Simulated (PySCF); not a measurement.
C$_{5}$H$_{8}$ClNO: full NMR table

* Formula: C5H8ClNO
* SMILES: CC(=O)N/C=C\CCl
* Point group of the computed structure: C1
* Degrees of unsaturation: 2
* Carbon signals: 5
* Proton signals: 5

Mapped SMILES: `[CH3:1][C:2](=[O:3])[NH:4]/[CH:5]=[CH:6]\[CH2:7][Cl:8]` (H(Xn): hydrogen on atom n).

PySCF 2.14 calculation with coordinates at the GFN2-xTB level and σ from GIAO-PBE0/pcSseg-1; averaged over atoms made equivalent by symmetry, fast rotation or ring inversion, one conformer, relativity neglected, gas phase.

Chemical shifts δ = σref − σ; TMS for ¹H (σref 31.72) and ¹³C (σref 186.93); ¹⁵N (σref 267.73) vs NH3; ¹⁷O (σref 336.08) against H2O, all at this level.

```tsv
carbon	δC, type	δH (multiplicity)	HMBC from (2–3 bonds)	span of the C tensor (ppm)
C1	24.6, CH3	2.07 (s)	–	58
C2	167.4, C	–	H(C5), H(C1)	174
C5	137.6, CH	7.38 (m)	H(C6), H(C7)	217
C6	103.5, CH	5.13 (m)	H(C5), H(C7)	163
C7	46.8, CH2	4.24 (d)	H(C5), H(C6)	65
```

Other nuclei:
```
atoms  nucleus                         environment  δ (ppm)  σ (ppm)
H(N4)       ¹H  hydrogen on an amide-type nitrogen     7.39    24.33
   N4      ¹⁵N                 amide-type nitrogen    166.2    101.5
   O3      ¹⁷O          amide-type carbonyl oxygen    449.5   -113.4
```

1. Carbon types of the structure: 1 × C, 2 × CH, 1 × CH2, 1 × CH3, leaving 1 H on heteroatoms.
2. δC 167.4: amide carbonyl carbon; it is a carbonyl in resonance with an O or N lone pair, the region of acids, esters and amides.
3. δC 137.6: alkene carbon bearing nitrogen; an sp2 carbon further deshielded by the attached heteroatom.
4. δC 103.5: β carbon of an enol-ether or enamine type C=C; the O or N lone pair pushes π density onto this β carbon and shields it.
5. δC 46.8: allylic sp3 CH2 bonded to Cl; the inductive effect lowers its shielding.
6. δH 2.07: hydrogen on a methyl carbon α to a carbonyl; α to C=O.

The OH or NH signal is concentration- and solvent-dependent in practice; the value given is the gas-phase one. Amide-type NH protons are broadened by 14N but still split neighbouring CH signals. Carbons that carry Cl, above all several Cl atoms, come out too deshielded, partly because spin–orbit coupling is missing. Shifts are as computed. Against solution values, carbons near 30 ppm lie about +3 ppm off and those near 130 ppm about +5 ppm; carbons on Cl a further +6 ppm. Of 1211 compounds with measured shifts, 218 miss one by over three times the rms of a fit or turn the order of signals round; such compounds aren't used in these exercises. Hydrogen bonding in solution shields acid and N–H amide carbonyl oxygens by tens of ppm. The C=O carbon of an acid or of an amide with N–H lies up to 10 ppm further downfield in solution, through hydrogen bonding that the calculation lacks. Unscaled 17O shifts of doubly bonded oxygen tend to come out too high, by tens of ppm or more. Experimental scales use liquid or dissolved standards, which lie at an offset from isolated NH3 (liquid NH3: subtract about 20 ppm) and H2O (liquid H2O: subtract about 36 ppm). Unscaled 15N shifts of sp2 nitrogen come out 20 to 40 ppm too high even then. No couplings were computed; multiplicities are counted from neighbouring protons, with m where these are inequivalent, close in shift, in a saturated or five-membered ring or joined by F or P, and br s for small geminal =CH2 splittings.

The PBE0/pcSseg-1 NMR shielding run behind this (16 atoms in its input) took 47 s (wall time) on one thread (processor not recorded).
